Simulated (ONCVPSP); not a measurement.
Configuration tests for Ra (Z = 88) (ONCV)

* Element: radium (Ra)
* Generator: ONCVPSP 4.0.1
* Type: optimised norm-conserving Vanderbilt (ONCV)
* Functional: LDA (Perdew-Zunger)
* Relativity: scalar-relativistic
* Frozen core: [Xe] 4f14 5d10 6s2
* Valence charge: 8
* Reference configuration: 6p6 7s2
* Partial waves: 7s: rc 3.90 bohr, ncon 3, nbas 6, qcut 1.3 1/bohr, 2 projectors, debl 1.3 Ha; 6p: rc 2.70 bohr, ncon 5, nbas 8, qcut 6.1 1/bohr, 2 projectors, debl 0.9 Ha; d scattering state at 0.16 Ha: rc 4.00 bohr, ncon 5, nbas 9, qcut 2.3 1/bohr, 2 projectors, debl 2.1 Ha
* Local potential: polynomial inside 2.40 bohr (lpopt 5, dvloc0 6 Ha)
* Core correction: Teter function, fcfact 2.25, rcfact 1.25

In the d channel the program set the typed energies aside and used 0.050, 2.150 Ha.

Energies are relative to the spin-unpolarised reference configuration 6p6 7s2; without spin polarisation the order of configurations can differ from experiment.

```
valence configuration  charge  ΔE all-electron (eV)  error AE − PS (meV)
              6p6 7s1      +1                 5.646                 +0.7
              6p6 7s0      +2                16.002                 +1.8
          6p6 7s1 7p1       0                 2.445                 -0.6
```

(1) What are ΔE and the potential's error for 6p6 7s1.5?

Levels in the configuration 6p6 7s1:

| level | all-electron (eV) | pseudo (eV) |
| --- | --- | --- |
| 6p | -22.375 | -22.342 |
| 7s | -7.960 | -7.957 |

Answers

(1) ΔE = 2.255 eV all-electron; the error (AE − PS) is +0.1 meV.

Timing: the ONCVPSP run behind this took 6 s on one thread (processor not recorded).
